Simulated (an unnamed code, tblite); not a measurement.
Removing and adding an electron: Ti(OH)(NMe2)3 (C₆H₁₉N₃OTi). The state is a singlet with charge 0. Geometry: PBE-D4/def2-SVP. The unnamed code, gas phase; energy differences of separate SCF runs; the oxidised species was run as a doublet alone; the reduced species was run as a doublet alone.

Cartesian coordinates in Å:
```
Ti 0.687 0.018 0.266
O 2.381 0.003 0.967
H 2.734 -0.359 1.796
N 0.555 -1.052 -1.314
C 1.711 -1.173 -2.177
C -0.595 -1.801 -1.762
H 2.030 -2.237 -2.306
H 2.575 -0.620 -1.753
H 1.517 -0.769 -3.202
H -1.430 -1.696 -1.041
H -0.962 -1.453 -2.760
H -0.371 -2.893 -1.872
N 0.122 1.788 -0.161
C 0.583 2.882 0.668
C -0.677 2.200 -1.291
H 1.159 3.640 0.080
H 1.254 2.507 1.469
H -0.263 3.426 1.156
H -0.964 1.323 -1.903
H -1.615 2.719 -0.972
H -0.129 2.915 -1.955
N -0.634 -0.641 1.469
C -0.368 -1.973 1.972
C -1.850 -0.048 1.968
H -0.266 -1.996 3.086
H 0.579 -2.371 1.545
H -1.177 -2.697 1.704
H -1.979 0.968 1.545
H -2.753 -0.651 1.697
H -1.853 0.039 3.084
```

The xTB rows come from tblite. Single mean-field runs in def2-TZVP are fitted with def2-universal-jkfit. HOMO above LUMO, or a gap near zero within one spin, warns that the state may not be the lowest or that an electron is smeared out.

| level | −HOMO (eV) | vertical IE (eV) | −LUMO (eV) | vertical EA (eV) | HOMO–LUMO gap (eV) | IE − EA (eV) | remarks |
| --- | --- | --- | --- | --- | --- | --- | --- |
| GFN2-xTB | 8.46 | 10.91 | 6.25 | 3.65 | 2.21 | 7.26 | – |
| PBE-D4/def2-TZVP | 4.64 | 6.93 | 1.50 | -0.85 | 3.14 | 7.78 | HOMO above zero (-1 doublet), gap within one spin near zero (-1 doublet) |
| PBE0-D4/def2-TZVP | 5.85 | 7.28 | 0.54 | -0.55 | 5.30 | 7.83 | HOMO above zero (-1 doublet) |

Q: Estimate the rows for GFN1-xTB, revPBE-D4/def2-TZVP.

A: 
| level | −HOMO (eV) | vertical IE (eV) | −LUMO (eV) | vertical EA (eV) | HOMO–LUMO gap (eV) | IE − EA (eV) | remarks |
| --- | --- | --- | --- | --- | --- | --- | --- |
| GFN1-xTB | 9.82 | 12.22 | 8.07 | 5.52 | 1.75 | 6.70 | – |
| revPBE-D4/def2-TZVP | 4.58 | 6.97 | 1.42 | -0.83 | 3.16 | 7.79 | HOMO above zero (-1 doublet), gap within one spin near zero (-1 doublet) |

Relaxing the oxidised species (PBE-D4/def2-SVP) changes its energy by -0.39 eV at PBE-D4/def2-TZVP, so the adiabatic ionisation energy to this nearest minimum is 6.54 eV. At PBE0-D4/def2-TZVP it is 6.77 eV.     A HOMO above zero means that the electron is unbound at that level or that self-interaction error raises the level; the energy of removing that electron tells which. Raw xTB energy differences between charge states are shifted by several eV; the methods need an empirical correction for them. Sets without diffuse functions give affinities that are too small. A negative affinity means that the extra electron isn't bound; its size then hangs on the basis.

Wall time of the runs with 30 atoms in the input: PBE-D4/def2-TZVP single point in the unnamed code (4 runs), 4.2 to 10 s each on one NVIDIA H100 GPU, with 2 threads; revPBE-D4/def2-TZVP single point in the unnamed code (3 runs), 4.3 to 7 s each on one NVIDIA H100 GPU, with 2 threads; PBE0-D4/def2-TZVP single point in the unnamed code (3 runs), 6 to 8.5 s each on one NVIDIA H100 GPU, with 2 threads. They ran on 2 threads of AMD EPYC 7R13, plus one NVIDIA H100 GPU. The times give a sense of scale, and aren't a controlled comparison. The hosts and some GPUs were shared, and the unnamed code was a development build.
